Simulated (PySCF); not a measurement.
Gas-phase reaction: 4 Se(CH₃)₂ = 4 H₂Se + 2 C₂H₅ + C₄H₆ (cyclic)

Energies from PySCF, thermal terms from the rigid-rotor harmonic-oscillator model, ideal gas at 1 bar. † marks an energy on the PBE0/def2-TZVP geometry and frequencies; other levels use their own. 6-31G* has spherical d functions here. Open shells (unrestricted): C₂H₅ (multiplicity 2); the rest are closed-shell singlets. Se: all electrons, no relativistic terms.

r2SCAN/def2-TZVP† gives ΔH°(298 K) = 479 kJ.

### Question
What do PBE0/def2-SVP†, PBE/def2-TZVP†, HF/6-31G* give?

### Answer
PBE0/def2-SVP†: 456 kJ; PBE/def2-TZVP†: 492 kJ; HF/6-31G*: 355 kJ. For scale, ΔH°(298 K) is 479 kJ at this level, 508 kJ at ωB97M-V/def2-TZVP†, and runs from 335 to 566 kJ over the 20 levels computed.
